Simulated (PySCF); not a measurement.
NICS in isomers of C8H8OS.

Definitions: NICS(0) = −σiso at the ring centroid; NICS(1) = −σiso and NICS(1)zz = −σzz at ±1 Å along the ring normal z. Level: GIAO PBE0/pcSseg-1 (PySCF, non-relativistic, gas phase) on the GFN2-xTB geometries, one conformer each. Atom numbers follow the mapped SMILES.

Task: Order these rings by mean NICS(1)zz, lowest (most negative) first (ppm).
A. ring C6–C7–C8–C9–S10 in `[CH2:1]=[CH:2][O:3][C:4](=[CH2:5])[c:6]1[cH:7][cH:8][cH:9][s:10]1`
B. ring C5–C6–C7–C8–C9–C10 in `[CH3:1][S@:2](=[O:3])[CH:4]1[c:5]2[cH:6][cH:7][cH:8][cH:9][c:10]21`
C. ring C4–C5–C6–C7–C9–C10 in `[CH3:1][C:2](=[O:3])[c:4]1[cH:5][cH:6][c:7]([SH:8])[cH:9][cH:10]1`

Result: B (-28.0), C (-24.5), A (-23.2).

| SMILES | ring | NICS(0) | NICS(1) | NICS(1)zz | HOMA | rms pucker (Å) | ring atoms with four or more neighbours |
| --- | --- | --- | --- | --- | --- | --- | --- |
| C[S@](=O)C1c2ccccc21 | 6-membered carbocycle; formal bonds all aromatic | -8.5 | -11.6 | -28.0 | 0.88 | 0.01 | 0 |
| CC(=O)c1ccc(S)cc1 | 6-membered carbocycle; formal bonds all aromatic | -7.8 | -10.4 | -24.5 | 0.98 | 0.00 | 0 |
| C=COC(=C)c1cccs1 | 5-membered ring with S; formal bonds all aromatic | -11.3 | -10.3 | -23.2 | 0.82 | 0.00 | 0 |

NICS(0) gives another order. The isotropic NICS(1) gives the same order. HOMA uses Krygowski's 1993 parameters. NICS(1) and NICS(1)zz are means over the two faces.

Time and hardware: 3 timed runs behind this (PBE0/pcSseg-1 NMR shielding; inputs of 18 atoms) took 39 to 50 s of wall time each, on one thread of Arm Neoverse V1 (where recorded). Some hosts were shared with other jobs, which can slow a run.
